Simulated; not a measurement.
Reactions of `C=C[O][SnH3]`.

Computed with an electronic-structure code on PBE0-D4/def2-TZVP structures; ΔE is electronic, products minus reactants. CBS: MP2 limit from def2 TZ/QZ plus the TZ coupled-cluster correction, frozen cores. Double bonds are as drawn, so ΔE can hold a change between cis and trans. Functionals use def2-TZVPP. Elements past krypton have def2 core potentials. For Sn outer-core shells are correlated without core-valence functions, which leaves a few kJ/mol of doubt a bond. One conformer a species, not always the lowest. Close contacts that the SMILES don't draw, and that count in the energies: Sn···O 2.65 Å in `CC(=O)[O][SnH3]`.

```tsv
reaction	CCSD(T)/CBS(def2) (kcal/mol)
`C=C[O][SnH3]` + `C=C=C(F)BC` → `C=C=[C](F)[SnH3]` + `C=COBC`	?
`C=C[O][SnH3]` + `CN[SiH2]Cl` → `C=CCN[SiH2]Cl` + `[OH][SnH3]`	-6.3
`C=C[O][SnH3]` + `CCCBN` → `N[BH][SnH3]` + `C=COCCC`	20.5
`C=C[O][SnH3]` + `[CH3][SnH3]` → `C=C[CH2][SnH3]` + `[OH][SnH3]`	-4.3
`C=C[O][SnH3]` + `B/C=C(/B)N` → `B/C(N)=[CH]/[SnH3]` + `BOC=C`	-15.4
`C=C[O][SnH3]` + `OCCCS` → `SC[CH2][SnH3]` + `C=COCO`	?
`C=C[O][SnH3]` + `CC(=O)O[SiH2]F` → `CC(=O)[O][SnH3]` + `C=CO[SiH2]F`	-6.7
`C=C[O][SnH3]` + `CB(C)CO` → `C[B](C)[SnH3]` + `C=COCO`	18.2
`C=C[O][SnH3]` + `CCSC` → `CS[CH2][SnH3]` + `C=COC`	?
`C=C[O][SnH3]` + `CC(C)CF` → `F[CH2][SnH3]` + `C=COC(C)C`	24.0
```

**Question.** Fill in the missing values. (Estimate.)

**Answer.** The calculation gave: `C=C[O][SnH3]` + `C=C=C(F)BC` → `C=C=[C](F)[SnH3]` + `C=COBC`: -11.7 kcal/mol; `C=C[O][SnH3]` + `OCCCS` → `SC[CH2][SnH3]` + `C=COCO`: +14.8 kcal/mol; `C=C[O][SnH3]` + `CCSC` → `CS[CH2][SnH3]` + `C=COC`: +19.9 kcal/mol.

Largest T1 diagnostic: 0.016, for `CC(=O)[O][SnH3]`.

Wall-clock times of runs on species here (6 to 16 atoms): PBE0-D4/def2-TZVPP single point (29 runs), 0.8 to 17 s each on 2 to 4 threads, plus one NVIDIA H100 GPU for 4 of the runs; PBE0-D4/def2-TZVP vibrational analysis (13 runs), 21 s to 13 min each on 2 to 4 threads, plus one NVIDIA H100 GPU for one of the runs. They ran on various AMD EPYC, Arm Neoverse and Intel Xeon processors (where recorded). Some hosts and some GPUs were shared, so the times are rough. The program was a development build.
